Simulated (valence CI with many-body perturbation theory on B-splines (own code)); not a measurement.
## Level structure of Es⁷⁶⁺

Calculated by relativistic CI+MBPT: five valence electrons over a frozen Dirac-Fock core [Ar], a basis of 7 s, 7 p, 8 d, 6 f, 4 g, 1 h functions for each j, with the one-electron correlation potential Σ1 (screened to all orders), the two-electron term Σ2, the three-electron term Σ3, Breit, model QED; selected single and double excitations, second order for the rest, scaled by the run's own slope (own B-spline code, finite nucleus).

No measured spectrum was set against this ion. As an estimate, large intervals hold to a few tenths of a per cent, small ones and those within an open d or f shell to about a per cent. The list stops below the first excitations out of the core. Only levels of the ground parity were solved; by the run's estimate the other parity begins above the list, which can be wrong where configurations are misplaced.

Levels 1 to 10 of 10, with energies above the lowest level, (3d3/2^4 3d5/2) J=5/2. "Leading %" is the weight of the configuration and term that name the level; weights of strongly mixed levels are sums over their largest components and can fall short, so below about 35 % the name and the second component can differ from the true leading terms, or belong to a minority configuration. In the jj column 3d3/2^4 stands for four electrons in 3d with j = 3/2. Lifetimes count E1, E2, E3, M1 and M2 decay at the calculated energies, and are blank where another channel may lead or the interval is too uncertain; long ones can be off by a factor of two.

```
No.  Configuration  Term     J  E (cm⁻¹)  Leading %  Second component  Lifetime      g               Leading jj
  1            3d5    2D   5/2         0         29       21 % 3d5 4P            1.204    3d3/2^4 3d5/2 (100 %)
  2            3d5    6S   5/2   2118600         28       26 % 3d5 4P   3.78 ns  1.296   3d3/2^3 3d5/2^2 (99 %)
  3            3d5    2H  11/2   2233600         48       27 % 3d5 4G            1.074  3d3/2^3 3d5/2^2 (100 %)
  4            3d5    4G   7/2   2236600         29       27 % 3d5 2F   9.18 ns  1.151  3d3/2^3 3d5/2^2 (100 %)
  5            3d5    4D   3/2   2272900         36       25 % 3d5 4P   4.37 ns  1.087  3d3/2^3 3d5/2^2 (100 %)
  6            3d5    2G   9/2   2316700         38       23 % 3d5 4F   16.2 μs  1.112  3d3/2^3 3d5/2^2 (100 %)
  7            3d5    2D   5/2   2374300         43       22 % 3d5 2F    573 ns  1.108   3d3/2^3 3d5/2^2 (99 %)
  8            3d5    2F   7/2   2419400         39       38 % 3d5 2G    141 ns  1.045  3d3/2^3 3d5/2^2 (100 %)
  9            3d5    2S   1/2   2449900         38       30 % 3d5 4P   3.89 μs  1.671   3d3/2^3 3d5/2^2 (99 %)
 10            3d5    2D   3/2   2665000         68       14 % 3d5 4F   97.8 ns  0.803   3d3/2^3 3d5/2^2 (99 %)
```

The ionisation energy to 3d4 3P_0 of the next ion comes out as 9908.3 eV (NIST: 9910 ± 110 eV (theoretical)). All 10 levels together are meant to be complete up to 3004100 cm⁻¹.

Timing: the calculation behind this took 34 s on one thread of Arm Neoverse V1. The host was shared, so the time is rough.
